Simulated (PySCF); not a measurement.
An unknown is described by computed data only.

Formula: C5H12GaN.

| Property | Result |
| --- | --- |
| Dipole | 7.23 D [wB97X-D/def2-SVPD] |
| 13C NMR | chemical shifts (computed TMS as zero) by class: 121.0 (1 C), 0.6 (1 C), -6.7 (3 C) ppm [GIAO B3LYP/pcSseg-1 (pcSseg-2 on Ga)] |
| NMR, other nuclei | isotropic shieldings of nuclei other than C and H, by class: -5 (1 N), 1280 (1 Ga) ppm [GIAO B3LYP/pcSseg-1 (pcSseg-2 on Ga)] |
| Rotational structure | rotational constants A, B, C: 2.538, 0.909, 0.907 GHz [PBE0-D3(BJ)/def2-SVP] |
| Polarisability | 99.3 au [wB97X-D/def2-SVPD] |
| Triplet | lowest triplet excitation (Tamm–Dancoff): 5.92 eV [TDA wB97X-D/def2-SVPD] |
| Couplings | largest of the computed one-bond spin–spin couplings (means over like bonds): 13C–1H +131.4 (×3), 13C–1H +117.2 (×9), 13C–13C +61.3, 15N–13C -23.5 Hz [PBE/pcJ-1 (pcSseg-1 on Ga), spin–dipole term left out for some pairs] |
| 1H NMR | chemical shifts (computed TMS as zero) by class: 2.02 (3 H), -0.41 (9 H) ppm [GIAO B3LYP/pcSseg-1 (pcSseg-2 on Ga)] |

Gas-phase values; electronic properties from PySCF, density fitting. Levels stand in brackets. Isolated species at its PBE0-D3(BJ)/def2-SVP geometry, gas phase. The calculation is non-relativistic and has no spin–orbit coupling, an omission that weighs most on gallium. NMR classes are plain means over equivalent atoms (diastereotopic ones count apart unless rotation or inversion swaps them), as if these changed places fast.

Problem. What is the compound? Reason from the data.

Solution. 5 carbons fall into 3 classes; from least to most shielded: carbon bonded to C and N (121.0 ppm), carbon bonded to C and 3 H (0.6 ppm), carbon bonded to Ga and 3 H (-6.7 ppm, 3 C). Hydrogen classes from least to most shielded: 3 H on a carbon bonded to C and 3 H (2.02 ppm), 9 H on 3 like atoms (carbon bonded to Ga and 3 H) (-0.41 ppm). The other shieldings belong to: -5 ppm, nitrogen bonded to C and Ga; 1280 ppm, gallium bonded to 3 C and N. The couplings run between: +131.4 Hz, carbon bonded to C and 3 H and its hydrogen (with 2 like pairs); +117.2 Hz, carbon bonded to Ga and 3 H and its hydrogen (with 8 like pairs); +61.3 Hz, carbon bonded to C and N and carbon bonded to C and 3 H; -23.5 Hz, nitrogen bonded to C and Ga and carbon bonded to C and N. By its constants the optimised geometry is a nearly prolate symmetric top. Structure: Ga(NCMe)Me3, `CC#[N]->[Ga]([CH3])([CH3])[CH3]`. Computed isomers that give other values at the same levels: `C[N+]#[C-]->[Ga]([CH3])([CH3])[CH3]` (13C chemical shifts (computed TMS as zero) by class: 162.4 (1 C), 25.9 (1 C), -9.1 (3 C) ppm). The assignments are read from this structure; whether some other isomer fits the data as well wasn't checked. NMR values of atoms bound to Ga lack the spin–orbit term that these neighbours bring.

Wall-clock times with 19 atoms in the input: PBE/pcJ-1 Ga:pcSseg-1 indirect spin-spin coupling, 74 s; B3LYP/pcSseg-1 Ga:pcSseg-2 NMR shielding (2 runs), 41 s to 1.9 min each; TDDFT wB97X-D/def2-SVPD, 1.7 min; PBE0-D3(BJ)/def2-SVP geometry optimisation, 1.9 min. They ran on one thread of Arm Neoverse V2 or Intel Xeon at 2.5 GHz. The times give a sense of scale, and aren't a controlled comparison. The hosts were shared with other jobs, which can slow a run.
